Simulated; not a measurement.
Consider the substitution at a C–C bond: `CC(C)CS` + `NB(F)Cl` → `CC(C)NB(F)Cl` + CH₃SH.

Isolated molecules relaxed with PBE0-D4/def2-TZVP; ΔE leaves out vibrations. CCSD(T)/CBS adds triple-zeta CCSD(T) − MP2 to the extrapolated MP2 energy (def2 sets, frozen cores). This one scheme is used for every species. Each species was taken in one conformer, which may not be the lowest.

`CC(C)CS`:

Cartesian coordinates in Å:
```
C 1.178 -0.009 0.773
C 0.198 -0.189 -0.375
C -0.404 -1.588 -0.364
C -0.923 0.843 -0.338
S -0.426 2.567 -0.582
H 1.666 0.966 0.735
H 1.960 -0.772 0.740
H 0.666 -0.100 1.737
H 0.741 -0.048 -1.317
H 0.377 -2.350 -0.427
H -1.088 -1.737 -1.203
H -0.964 -1.764 0.560
H -1.628 0.654 -1.153
H -1.491 0.763 0.593
H 0.137 2.763 0.620
```

`NB(F)Cl`:

Z-matrix (Å, degrees):
```
N
B 1 1.388
H 1 1.003 2 122.7
H 1 1.005 2 122.0 3 180.0
F 2 1.328 1 120.6 3 -180.0
Cl 2 1.766 1 121.2 3 -0.0
```

`CC(C)NB(F)Cl`:

Cartesian coordinates in Å:
```
C -1.559 -0.370 -0.423
C -0.216 0.287 -0.152
C 0.527 0.606 -1.439
N 0.596 -0.549 0.715
B 1.107 -0.267 1.971
F 1.839 -1.177 2.612
Cl 0.831 1.277 2.788
H -1.426 -1.321 -0.949
H -2.090 -0.569 0.510
H -2.185 0.270 -1.048
H -0.386 1.218 0.393
H 0.738 -0.309 -2.002
H 1.477 1.101 -1.227
H -0.069 1.260 -2.079
H 0.814 -1.459 0.332
```

CH₃SH:

Cartesian coordinates in Å:
```
C 0.437 -0.215 0.066
S -1.280 0.168 0.475
H 0.515 -0.721 -0.896
H 0.790 -0.893 0.844
H 1.059 0.678 0.075
H -1.520 0.982 -0.564
```

```csv
species,HF/def2-TZVPP energy (Eh)
`CC(C)CS`,-554.89846
`NB(F)Cl`,-639.49087
`CC(C)NB(F)Cl`,-756.63026
CH₃SH,-437.75225
```

(1) Work out ΔE.

Largest T1 diagnostic among the species: 0.011.

Answers

(1) ΔE = (-756.63026) + (-437.75225) − (-554.89846) − (-639.49087) = 0.00682 Eh = +4.3 kcal/mol. CCSD(T)/CBS gives +6.0 kcal/mol.

In def2-TZVPP, CCSD(T) changes the Hartree–Fock value by +1.5 kcal/mol (the triples alone add +0.2 kcal/mol) and MP2 changes it by +2.5 kcal/mol.

Wall times of runs on species here (6 to 15 atoms): PBE0-D4/def2-TZVPP single point (4 runs), 0.35 to 17 s each on 2 to 4 threads, plus one NVIDIA H100 GPU for 2 of the runs; PBE0-D4/def2-TZVP vibrational analysis (2 runs), 7.5 to 89 s each on 2 to 4 threads. They ran on AMD EPYC 7R13 or Intel Xeon 6975P-C (where recorded). Some hosts and some GPUs were shared with other jobs. The program was a development build.
